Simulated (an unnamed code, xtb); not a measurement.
## CH4F3InO: which of two isomers lies lower

Structure X: `C[OH+][In-]([F])([F])[F]`, a singlet. Structure Y: `[OH2+][In-]([F])([F])[CH2]F`, a singlet. Both are isolated molecules in the gas phase, relaxed with PBE0-D4/def2-SVP; the shapes shown needn't be the lowest conformers.

X (Å):

```csv
atom,x (Å),y (Å),z (Å)
C,0.5405,-1.2738,0.5841
F,-2.2232,-0.0193,-0.4551
F,-0.4117,1.7020,-2.7436
F,-0.2251,2.4384,0.5663
In,-0.8084,1.2530,-0.8969
O,0.8159,0.0300,0.0710
H,1.3695,-1.6019,1.2274
H,0.4684,-1.9502,-0.2762
H,-0.4121,-1.2955,1.1337
H,0.9692,0.6663,0.7922
```

Y (Å):

```xyz
10

C    -2.3284    2.0056    1.7157
F    -0.1593    0.0153   -0.5685
F    -0.1565   -0.8761    2.4541
F    -2.8896    2.5775    0.6109
In   -1.0693    0.3346    1.1662
O    -1.8562   -1.7474    0.5483
H    -1.2900   -2.1757    1.2176
H    -1.3058   -1.7307   -0.2575
H    -1.7174    2.7465    2.2559
H    -3.1167    1.6354    2.3909
```

Question: Which of the two would you expect CCSD(T)/def2-SVP + ΔMP2/def2-TZVPP electronic energies to favour?

Answer: Structure X; the calculation gives E(Y) − E(X) = +17.0 kcal/mol.

Level by level:

```json
{"level": "PBE0-D4/def2-SVP", "geometry": "PBE0-D4/def2-SVP", "E(Y) − E(X) (kcal/mol)": "+15.3", "departure from the last row (kcal/mol)": "−1.8", "job, with rough time for the two": "optimisation, 5.7 min"}
{"level": "HF/def2-SVP", "geometry": "PBE0-D4/def2-SVP", "E(Y) − E(X) (kcal/mol)": "+24.4", "departure from the last row (kcal/mol)": "+7.4", "job, with rough time for the two": "part of the CCSD(T) run"}
{"level": "MP2/def2-SVP", "geometry": "PBE0-D4/def2-SVP", "E(Y) − E(X) (kcal/mol)": "+24.5", "departure from the last row (kcal/mol)": "+7.4", "job, with rough time for the two": "part of the CCSD(T) run"}
{"level": "CCSD(T)/def2-SVP", "geometry": "PBE0-D4/def2-SVP", "E(Y) − E(X) (kcal/mol)": "+22.6", "departure from the last row (kcal/mol)": "+5.6", "job, with rough time for the two": "single point"}
{"level": "CCSD(T)/def2-SVP + ΔMP2/def2-TZVPP", "geometry": "PBE0-D4/def2-SVP", "E(Y) − E(X) (kcal/mol)": "+17.0", "departure from the last row (kcal/mol)": "", "job, with rough time for the two": "single point, 72 s"}
```

As drawn, Y has 1 C–In, 1 C–F, 1 O–H in place of 1 C–O, 1 F–In, 1 C–H.

The levels shown agree on the order. The largest departure from CCSD(T)/def2-SVP + ΔMP2/def2-TZVPP is that of MP2/def2-SVP, 7.4 kcal/mol. Levels run at GFN2-xTB geometries aren't shown. The last row adds to CCSD(T) the change of the MP2 difference between the two basis sets, here −5.6 kcal/mol, a large step that makes the value less sure.

With thermal terms from frequencies at re-optimised GFN2-xTB minima (ideal gas, soft modes damped towards free rotors, one conformer each, 298.15 K, 1 atm): the zero-point term adds −1.1 kcal/mol; ΔH is +15.9 and ΔG +16.1 kcal/mol.

The correlated steps freeze 9 core orbitals; the filled d shell of In is correlated, in a basis made for valence electrons. Atoms past krypton carry core potentials in the def2 sets and no spin–orbit term is included. Programs: unnamed code, xtb 6.7.1; the last row on 2 threads of Intel(R) Xeon(R) Platinum 8259CL CPU @ 2.50GHz (Skylake/Cascade Lake) on a shared host.

Wall-clock times with 10 atoms in the input: unnamed code (10 runs), 0.83 s to 4.1 min each. They ran on 2 threads of Intel Xeon Platinum 8259CL (Skylake/Cascade Lake). The times give a sense of scale. The machines were shared with other jobs. The unnamed code was a development build.
